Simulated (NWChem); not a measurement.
|  | SMILES | formula | geometry optimised at |
|---|---|---|---|
| A | [AlH]([Cl])[CH3] | CH4AlCl | PBE0/def2-SVP |
| B | [Cl][PbH] | PbHCl, singlet | PBE0/def2-SVP |
| C | [CH3][Al]([F])[Cl] | CH3AlClF | PBE0/def2-SVP |
| D | [F][Pb][Cl] | PbClF, singlet | PBE0/def2-SVP |

**Question.** Rank by vertical ionisation energy (ΔSCF), lowest first, as NWChem gives it at PBE/def2-SVP; def2 core potentials past Kr.

**Answer.** B (8.97 eV), A (9.93 eV), D (10.23 eV), C (10.80 eV)
